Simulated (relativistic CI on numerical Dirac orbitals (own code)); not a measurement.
Og CVIII: sensitivity of the levels to the model

Base calculation: Dirac-Coulomb-Breit CI, KLI orbitals optimised for each configuration, QED by a radiative potential, unscaled Slater integrals.

Configuration list (outside the closed core [Ne]): 3s, 3p, 3d, 4s, 4p, 4d, 4f, 5s, 5p, 5d, 5f, 5g, 6s, 6p, 6d. Levels of other configurations are missing.

The lowest level and the first level of each name with at least 55 % of one term (blank where a level has no safe partner in the second run):

| Level | Base (eV) | Shift (eV) |
| --- | --- | --- |
| 3s ²S1/2 | 0.0 | 0.0 |
| 3p ²P°1/2 | 292.7 | -73.6 |
| 3p ²P°3/2 | 4490.2 | -4271.0 |
| 3d ²D3/2 | 4821.6 | -4304.8 |
| 3d ²D5/2 | 5533.0 | -5016.2 |
| 4s ²S1/2 | 11150.1 | -3013.2 |
| 4p ²P°1/2 | 11266.0 | -3035.9 |
| 4p ²P°3/2 | 12966.7 | -4736.6 |
| 4d ²D3/2 | 13091.7 | -4746.3 |
| 4d ²D5/2 | 13399.6 | -5054.2 |
| 4f ²F°5/2 | 13453.0 | -5036.6 |
| 4f ²F°7/2 | 13588.2 | -5171.9 |
| 5s ²S1/2 | 15961.0 | -4110.3 |
| 5p ²P°1/2 | 16017.4 | -4118.9 |

At this charge energies of transitions that change n are usually good to better than 1 %, and those within a shell (Δn = 0) to a few per cent.

One thing was changed in a second run, which moved the levels as shown. Which?
A. Breit term removed
B. non-relativistic limit
C. configuration mixing switched off
D. P86 correlation estimate
E. QED terms removed

B. Non-relativistic limit. Without relativity the fine structure collapses and s electrons lose their extra binding.

Of two timed runs behind this, the shorter took 0.4 s of wall time and the longer 1.5 s, on one thread (processor not recorded).
